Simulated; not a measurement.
Consider the cleavage of the Si–Ge bond: `[F][Ge]([F])([F])[SiH3]` + `CSBO` → `CSBO[SiH3]` + `[F][GeH]([F])[F]`.

Gas-phase electronic energies from the program, PBE0-D4/def2-TZVP geometries. CCSD(T)/CBS adds triple-zeta CCSD(T) − MP2 to the extrapolated MP2 energy (def2 sets, frozen cores). DFT in def2-TZVPP. HSE06 is defined as in plane-wave codes. For Ge outer-core shells are correlated without core-valence functions, which leaves a few kJ/mol of doubt a bond. Scalar relativity is left out up to krypton. One conformer a species, not always the lowest.

```
       level  ΔE (kJ/mol)
       HSE06        -46.4
HF/CBS(def2)        -88.2
```

**Question.** What does CCSD(T)/CBS give? (Estimate.)

**Answer.** The program gave: -63.2 kJ/mol. The listed levels differ from it by 16.8, -25.0 kJ/mol.

Largest T1 diagnostic among the species: 0.013.

Leaving LDA and LC-ωPBE aside and taking each functional with its dispersion term where it has one, the values, not all of them listed here, spread over 31.6 kJ/mol, from BHLYP-D4 to PBE-D4. LDA lies −5.8 kJ/mol from PBE without D4. At CCSD(T), def2-SVP lies +3.1 kJ/mol from the extrapolated value and def2-TZVPP −2.9 kJ/mol.

CCSD(T)/CBS has its own doubt, a few kJ/mol and more with outer-core shells, so smaller differences from it don't rank the levels.

Wall times of runs on species here (5 to 12 atoms): PBE-D4/def2-TZVPP single point (4 runs), 1.3 to 2.8 s each on 2 to 4 threads; CCSD(T)/def2-TZVPP single point (4 runs), 2.3 s to 3 min each on 2 to 4 threads, plus one NVIDIA H100 GPU for one of the runs. They ran on various AMD EPYC and Arm Neoverse processors. The hosts and some GPUs were shared with other jobs. The program was a development build.
